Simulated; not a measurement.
The numbers below are computed, except where a source is named.
All-electron atom: Cm II in [Rn] 5f8 7s1 (not the ground configuration). Code: a radial shooting solver on a logarithmic mesh with Libxc functionals. Model: scalar-relativistic Kohn-Sham, r2SCAN, spin-polarised, spherical densities, finite nucleus; open shells are filled with parallel spins first (spin-orbit coupling, left out, can overturn this in heavy ions); meta-GGA in the generalised Kohn-Sham scheme; Fermi nuclear charge, rms radius 5.8153 fm.

Unscreened Slater integrals over Kohn-Sham orbitals (eV). They are taken over the spin-up orbitals.

| integral | value |
|---|---|
| F0(7s,7s) | 6.7014 |
| F0(7s,5f) | 8.4330 |
| G3(7s,5f) | 0.51291 |
| F0(7s,6p) | 8.1983 |
| G1(7s,6p) | 0.81075 |
| F0(7s,6s) | 8.3850 |
| G0(7s,6s) | 0.31553 |
| F0(5f,5f) | 19.859 |
| F2(5f,5f) | 9.6934 |
| F4(5f,5f) | 6.2734 |
| F6(5f,5f) | 4.5862 |
| F0(5f,6p) | 16.138 |
| F2(5f,6p) | 7.1811 |
| G2(5f,6p) | 4.9014 |
| G4(5f,6p) | 3.5730 |
| F0(5f,6s) | 18.659 |
| G3(5f,6s) | 5.9224 |
| F0(6p,6p) | 14.445 |
| F2(6p,6p) | 7.8617 |
| F0(6p,6s) | 15.872 |
| G1(6p,6s) | 9.7636 |
| F0(6s,6s) | 18.030 |

Derived for the open shells (J is the average intra-shell exchange parameter used in DFT+U). 5f: F4/F2 = 0.647, F6/F2 = 0.473, J = (286 F2 + 195 F4 + 250 F6)/6435 = 0.7991 eV.

The run behind this took 0.32 s on one thread (processor not recorded).
